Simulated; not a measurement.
Ge I, 32 electrons, occupied as [Ar] 3d10 4p2 5p2 (not the ground configuration). Calculated with a radial shooting solver on a logarithmic mesh with Libxc functionals: Dirac Kohn-Sham, LDA (Slater exchange, Perdew-Wang correlation), spin-unpolarised, spherical densities, point nucleus; open shells are shared between the two j in proportion to 2j + 1.

Unscreened Slater integrals over Kohn-Sham orbitals (hartree). Large and small components are both included. Empty in this configuration: 4s1/2.

F0(5p3/2,5p3/2): 0.13339
F2(5p3/2,5p3/2): 0.071881
F0(5p3/2,5p1/2): 0.13408
G2(5p3/2,5p1/2): 0.072202
F0(5p3/2,4p3/2): 0.17064
F2(5p3/2,4p3/2): 0.039156
G0(5p3/2,4p3/2): 0.0093892
G2(5p3/2,4p3/2): 0.011996
F0(5p3/2,4p1/2): 0.17090
G2(5p3/2,4p1/2): 0.012033
F0(5p3/2,4s1/2): 0.17396
G1(5p3/2,4s1/2): 0.015464
F0(5p1/2,5p1/2): 0.13478
F0(5p1/2,4p3/2): 0.17224
G2(5p1/2,4p3/2): 0.012050
F0(5p1/2,4p1/2): 0.17251
G0(5p1/2,4p1/2): 0.0094565
F0(5p1/2,4s1/2): 0.17561
G1(5p1/2,4s1/2): 0.015236
F0(4p3/2,4p3/2): 0.38789
F2(4p3/2,4p3/2): 0.20357
F0(4p3/2,4p1/2): 0.39068
G2(4p3/2,4p1/2): 0.20489
F0(4p3/2,4s1/2): 0.42229
G1(4p3/2,4s1/2): 0.27697
F0(4p1/2,4p1/2): 0.39354
F0(4p1/2,4s1/2): 0.42605
G1(4p1/2,4s1/2): 0.28205
F0(4s1/2,4s1/2): 0.46959

Cost: the run behind this needed 0.19 s of wall time on one thread (processor not recorded).
